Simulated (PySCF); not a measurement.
PySCF input (M06-2X/def2-TZVPD):

```python
from pyscf import gto, scf, dft

mol = gto.M(
    atom='''
    Ge    0.00169602   -0.21390905    0.00025442
    O     0.01459083   -1.84025593    0.00218880
    O     0.80149569    1.35440922    0.01824736
    O    -0.82287059    1.34148290   -0.02145385
    ''',
    basis='def2-tzvpd',
    charge=0,
    spin=0,
    verbose=4,
)

mf = dft.RKS(mol, xc='m062x').density_fit(auxbasis='def2-universal-jkfit')
mf.grids.level = 4
mf.conv_tol = 1e-9
mf.max_cycle = 100
mf.max_memory = 1500
mf.kernel()
if not mf.converged:
    mf = mf.newton()
    mf.kernel(mf.make_rdm1())
mf.analyze()
```

Output:

```
PySCF version 2.14.0

[INPUT] verbose = 4
[INPUT] num. atoms = 4
[INPUT] num. electrons = 56
[INPUT] charge = 0
[INPUT] spin (= nelec alpha-beta = 2S) = 0
[INPUT] symmetry False subgroup None
[INPUT] Mole.unit = angstrom
[INPUT] Symbol           X                Y                Z      unit          X                Y                Z       unit  Magmom
[INPUT]  1 Ge     0.001696020000  -0.213909050000   0.000254420000 AA    0.003205013302  -0.404229520066   0.000480784121 Bohr   0.0
[INPUT]  2 O      0.014590830000  -1.840255930000   0.002188800000 AA    0.027572672630  -3.477579706807   0.004136232541 Bohr   0.0
[INPUT]  3 O      0.801495690000   1.354409220000   0.018247360000 AA    1.514607344119   2.559462486386   0.034482512896 Bohr   0.0
[INPUT]  4 O     -0.822870590000   1.341482900000  -0.021453850000 AA   -1.555000051059   2.535035281787  -0.040541900818 Bohr   0.0

nuclear repulsion = 278.61573901508
number of shells = 60
number of NR pGTOs = 271
number of NR cGTOs = 174
basis = def2-tzvpd
ecp = {}

******** <class 'pyscf.df.df_jk.DFRKS'> ********
method = DFRKS
initial guess = minao
damping factor = 0
level_shift factor = 0
DIIS = <class 'pyscf.scf.diis.CDIIS'>
diis_start_cycle = 1
diis_space = 8
diis_damp = 0
SCF conv_tol = 1e-09
SCF conv_tol_grad = None
SCF max_cycles = 100
direct_scf = False
XC library pyscf.dft.libxc version 7.1.2
    S. Lehtola, C. Steigemann, M. J. T. Oliveira, and M. A. L. Marques,  SoftwareX 7, 1–5 (2018)
XC functionals = m062x
    Y. Zhao and D. G. Truhlar,  Theor. Chem. Acc. 120, 215 (2008)
    Y. Zhao and D. G. Truhlar,  Theor. Chem. Acc. 120, 215 (2008)
radial grids:
    Treutler-Ahlrichs [JCP 102, 346 (1995); DOI:10.1063/1.469408] (M4) radial grids

becke partition: Becke, JCP 88, 2547 (1988); DOI:10.1063/1.454033
pruning grids: <function nwchem_prune>
grids dens level: 4
symmetrized grids: False
atomic radii adjust function: <function treutler_atomic_radii_adjust>
small_rho_cutoff = 0
Set gradient conv threshold to 3.16228e-05
Initial guess from minao.
tot grids = 114968
******** <class 'pyscf.df.df.DF'> ********
auxbasis = def2-universal-jkfit
init E= -2302.16724758511
  HOMO = -0.364897602504845  LUMO = -0.195595397561398  gap/eV = 4.60695
cycle= 1 E= -2302.34087668915  delta_E= -0.174  |g|= 1.06  |ddm|= 2.11
  HOMO = -0.264090475108192  LUMO = -0.0749859543847546  gap/eV = 5.14580
cycle= 2 E= -2301.51695246997  delta_E= 0.824  |g|= 2.26  |ddm|= 2.12
  HOMO = -0.359043281344724  LUMO = -0.106942833076993  gap/eV = 6.86000
[...]
cycle= 12 E= -2302.5531688118  delta_E= -6.9e-10  |g|= 8.08e-06  |ddm|= 4.01e-05
  HOMO = -0.401938087192062  LUMO = -0.0807073077600816  gap/eV = 8.74113
Extra cycle  E= -2302.55316881181  delta_E= -6.37e-12  |g|= 1.24e-05  |ddm|= 1.33e-05
converged SCF energy = -2302.55316881181
**** SCF Summaries ****
Total Energy =                       -2302.553168811807609
Nuclear Repulsion Energy =             278.615739015080067
One-electron Energy =                -3758.697950321155986
Two-electron Energy =                 1177.529042494268197
Two-electron Coulomb Energy =         1282.233970993304183
DFT Exchange-Correlation Energy =     -104.704928499035958
HOMO-LUMO gap [eV] =                     8.741134740629107
**** MO energy ****
MO #1   energy= -401.129486079502  occ= 2
MO #2   energy= -50.635607628854   occ= 2
MO #3   energy= -45.1620809780802  occ= 2
MO #4   energy= -45.1599372098246  occ= 2
MO #5   energy= -45.1563200005477  occ= 2
MO #6   energy= -19.7297110819618  occ= 2
MO #7   energy= -19.7296284559672  occ= 2
MO #8   energy= -19.6624183478399  occ= 2
MO #9   energy= -6.6072020610703   occ= 2
MO #10  energy= -4.77699093953097  occ= 2
MO #11  energy= -4.77158978526233  occ= 2
MO #12  energy= -4.76336283261638  occ= 2
MO #13  energy= -1.51901574388578  occ= 2
MO #14  energy= -1.51391478329625  occ= 2
MO #15  energy= -1.51127185726277  occ= 2
MO #16  energy= -1.50878511850337  occ= 2
MO #17  energy= -1.50762259988487  occ= 2
MO #18  energy= -1.22875604841614  occ= 2
MO #19  energy= -1.07809131229987  occ= 2
MO #20  energy= -1.01150824667503  occ= 2
MO #21  energy= -0.625734727665645 occ= 2
MO #22  energy= -0.534740496901874 occ= 2
MO #23  energy= -0.52876345668897  occ= 2
MO #24  energy= -0.484016484736316 occ= 2
MO #25  energy= -0.467321321291074 occ= 2
MO #26  energy= -0.424420698784036 occ= 2
MO #27  energy= -0.407267277627879 occ= 2
MO #28  energy= -0.401938087192062 occ= 2
MO #29  energy= -0.0807073077600816 occ= 0
MO #30  energy= -0.0562399580775461 occ= 0
MO #31  energy= -0.0364767903095764 occ= 0
MO #32  energy= 0.0269035273570108 occ= 0
MO #33  energy= 0.0360322296701681 occ= 0
MO #34  energy= 0.0545865070920605 occ= 0
MO #35  energy= 0.068999983715789  occ= 0
MO #36  energy= 0.0741663036745246 occ= 0
MO #37  energy= 0.0841135869314067 occ= 0
MO #38  energy= 0.0853756883036506 occ= 0
MO #39  energy= 0.0891009342386355 occ= 0
MO #40  energy= 0.0924379129655033 occ= 0
MO #41  energy= 0.0929564223878857 occ= 0
MO #42  energy= 0.135641516345707  occ= 0
MO #43  energy= 0.139851082869334  occ= 0
MO #44  energy= 0.148607181997628  occ= 0
MO #45  energy= 0.183739407397254  occ= 0
MO #46  energy= 0.219321392655854  occ= 0
MO #47  energy= 0.227023507323645  occ= 0
MO #48  energy= 0.237279176159674  occ= 0
MO #49  energy= 0.25343957551447   occ= 0
MO #50  energy= 0.292497747102539  occ= 0
MO #51  energy= 0.301364990273092  occ= 0
MO #52  energy= 0.319727764353066  occ= 0
MO #53  energy= 0.36588547593232   occ= 0
MO #54  energy= 0.377494214319845  occ= 0
MO #55  energy= 0.380603721452099  occ= 0
MO #56  energy= 0.416165825948767  occ= 0
MO #57  energy= 0.416410871221594  occ= 0
MO #58  energy= 0.438864057436524  occ= 0
MO #59  energy= 0.45091151827931   occ= 0
MO #60  energy= 0.453760421923303  occ= 0
MO #61  energy= 0.457750659498112  occ= 0
MO #62  energy= 0.486141463786374  occ= 0
MO #63  energy= 0.492968976766184  occ= 0
MO #64  energy= 0.498041115112886  occ= 0
MO #65  energy= 0.504050461525246  occ= 0
MO #66  energy= 0.526831747493419  occ= 0
MO #67  energy= 0.527385983626438  occ= 0
MO #68  energy= 0.560060953689419  occ= 0
MO #69  energy= 0.565491364457009  occ= 0
MO #70  energy= 0.619309366973477  occ= 0
MO #71  energy= 0.62158299690959   occ= 0
MO #72  energy= 0.638549549739407  occ= 0
MO #73  energy= 0.648456503785441  occ= 0
MO #74  energy= 0.718398326003758  occ= 0
MO #75  energy= 0.766131173002264  occ= 0
MO #76  energy= 0.770534285731631  occ= 0
MO #77  energy= 0.824146737524524  occ= 0
MO #78  energy= 0.833414724573798  occ= 0
MO #79  energy= 0.843127002893459  occ= 0
MO #80  energy= 0.886704871585663  occ= 0
MO #81  energy= 0.920352548364238  occ= 0
MO #82  energy= 0.975399302202479  occ= 0
MO #83  energy= 0.996164068048863  occ= 0
MO #84  energy= 1.00896954996368   occ= 0
MO #85  energy= 1.00918483682318   occ= 0
MO #86  energy= 1.02801621415638   occ= 0
MO #87  energy= 1.03530067252465   occ= 0
MO #88  energy= 1.04515775072533   occ= 0
MO #89  energy= 1.09762149497367   occ= 0
MO #90  energy= 1.10494870866185   occ= 0
MO #91  energy= 1.11519059647934   occ= 0
MO #92  energy= 1.16558730349799   occ= 0
MO #93  energy= 1.21207234542299   occ= 0
MO #94  energy= 1.21302939322825   occ= 0
MO #95  energy= 1.24253790255079   occ= 0
MO #96  energy= 1.25893650175567   occ= 0
MO #97  energy= 1.3287253591134    occ= 0
MO #98  energy= 1.48943334157232   occ= 0
MO #99  energy= 1.55663172776887   occ= 0
MO #100 energy= 1.56435708140854   occ= 0
MO #101 energy= 1.67224058146673   occ= 0
MO #102 energy= 1.80510332664436   occ= 0
MO #103 energy= 1.8420167768311    occ= 0
MO #104 energy= 1.92566546379545   occ= 0
MO #105 energy= 1.94961030451018   occ= 0
MO #106 energy= 1.95076551553894   occ= 0
MO #107 energy= 2.03568968564338   occ= 0
[...]
```
